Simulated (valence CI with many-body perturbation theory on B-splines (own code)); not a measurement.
The numbers below are computed, except where a source is named.
# Ladder of approximations for Rn⁷⁰⁺

Method: configuration interaction combined with many-body perturbation theory (CI+MBPT): six valence electrons over a frozen Dirac-Fock core [Ne], a basis of 9 s, 9 p, 8 d, 6 f, 3 g, 1 h functions for each j, with the one-electron correlation potential Σ1, the two-electron term Σ2, the three-electron term Σ3, Breit, model QED; selected CI, second order for the rest, scaled by the run's own slope (own B-spline code, finite nucleus).

No measured spectrum was set against this ion. As an estimate, large intervals hold to a few tenths of a per cent, small ones and those within an open d or f shell to about a per cent. Among the levels kept, up to 1100 cm⁻¹ of a level comes from second order outside the variational space, and about a tenth of that is noise between levels of different J, which matters for small intervals.

Each rung adds one term. CI alone is the Dirac-Coulomb CI over the frozen core; QED comes last and gives the full result, which names the levels. Energies are above (3s^2 3p1/2^2 3p3/2^2) J=2 on the same rung, in eV.

Levels are named by their leading jj configuration (3d3/2^4 stands for four electrons in 3d with j = 3/2), which in mixed levels can hold well under half, so a name can repeat and another be missing. Letters in brackets count levels of one name in rising energy.

```
                             Level  CI alone    + Σ1    + Σ2    + Σ3  + Breit    Full
        (3s^2 3p1/2^2 3p3/2^2) J=0      23.3    23.3    23.3    23.3     24.1    24.1
    (3s^2 3p1/2^2 3p3/2 3d3/2) J=2     289.0   288.7   288.3   288.0    287.3   285.5
    (3s^2 3p1/2^2 3p3/2 3d3/2) J=1     299.8   299.5   299.0   298.7    298.2   296.4
    (3s^2 3p1/2^2 3p3/2 3d3/2) J=3     300.9   300.6   300.2   299.9    298.3   296.5
    (3s^2 3p1/2^2 3p3/2 3d3/2) J=0     298.9   298.6   298.2   298.0    298.4   296.6
    (3s^2 3p1/2^2 3p3/2 3d5/2) J=4     458.7   458.6   458.3   457.9    452.6   451.3
    (3s^2 3p1/2^2 3p3/2 3d5/2) J=2     468.2   468.1   467.6   467.2    462.6   461.2
    (3s^2 3p1/2^2 3p3/2 3d5/2) J=3     490.4   490.4   489.6   489.1    484.1   482.8
    (3s^2 3p1/2^2 3p3/2 3d5/2) J=1     503.5   503.4   502.8   502.2    498.4   497.1
        (3s^2 3p1/2^2 3d3/2^2) J=2     590.4   589.9   589.1   588.5    587.0   583.5
        (3s^2 3p1/2^2 3d3/2^2) J=0     619.5   619.0   618.2   617.6    617.7   614.2
          (3s^2 3p1/2 3p3/2^3) J=1     733.4   733.7   734.0   734.0    726.2   726.7
          (3s^2 3p1/2 3p3/2^3) J=2     745.3   745.6   745.8   745.8    737.2   737.8
    (3s^2 3p1/2^2 3d3/2 3d5/2) J=3     766.3   766.0   765.0   764.3    758.8   755.6
    (3s^2 3p1/2^2 3d3/2 3d5/2) J=2     779.4   779.1   778.1   777.4    772.1   768.9
    (3s^2 3p1/2^2 3d3/2 3d5/2) J=4     786.5   786.1   785.2   784.4    777.4   774.3
    (3s^2 3p1/2^2 3d3/2 3d5/2) J=1     784.6   784.3   783.3   782.6    778.7   775.6
        (3s^2 3p1/2^2 3d5/2^2) J=4     953.0   952.9   951.8   951.0    940.9   938.2
        (3s^2 3p1/2^2 3d5/2^2) J=2     963.4   963.3   962.2   961.4    952.7   950.0
          (3s 3p1/2^2 3p3/2^3) J=2     970.2   970.2   970.1   970.3    967.6   961.4
        (3s^2 3p1/2^2 3d5/2^2) J=0     993.0   992.9   992.0   991.1    984.3   981.6
          (3s 3p1/2^2 3p3/2^3) J=1     991.9   991.9   991.8   991.8    986.9   983.0
(3s^2 3p1/2 3p3/2^2 3d3/2) J=2 [a]    1010.9  1010.9  1010.8  1010.6   1001.2   999.9
    (3s^2 3p1/2 3p3/2^2 3d3/2) J=0    1012.5  1012.5  1012.4  1012.2   1003.2  1001.9
(3s^2 3p1/2 3p3/2^2 3d3/2) J=1 [a]    1015.7  1015.7  1015.5  1015.3   1007.7  1005.3
(3s^2 3p1/2 3p3/2^2 3d3/2) J=3 [a]    1021.5  1021.5  1021.4  1021.1   1010.6  1009.4
    (3s^2 3p1/2 3p3/2^2 3d3/2) J=4    1031.1  1031.1  1031.0  1030.7   1019.2  1018.0
(3s^2 3p1/2 3p3/2^2 3d3/2) J=2 [b]    1046.6  1046.6  1046.3  1046.0   1036.7  1035.4
(3s^2 3p1/2 3p3/2^2 3d3/2) J=3 [b]    1064.3  1064.3  1063.7  1063.3   1053.3  1052.0
(3s^2 3p1/2 3p3/2^2 3d3/2) J=2 [c]    1074.1  1074.1  1073.4  1072.9   1064.4  1062.6
(3s^2 3p1/2 3p3/2^2 3d3/2) J=1 [b]    1081.9  1081.9  1081.1  1080.7   1072.7  1070.8
```

(1) How does the ionisation energy move along the ladder, and which term matters most?

Answers

(1) CI alone 8577.8, + Σ1 8578.8, + Σ2 8579.1, + Σ3 8578.2, + Breit 8569.7, + QED 8568.4 eV. The largest step is Breit, -8.5 eV. NIST lists 8570 ± 60 eV (theoretical).

Timing: the calculation behind this needed 7 min of wall time on one thread of Intel Xeon at 2.3 GHz. The host was shared with other jobs.
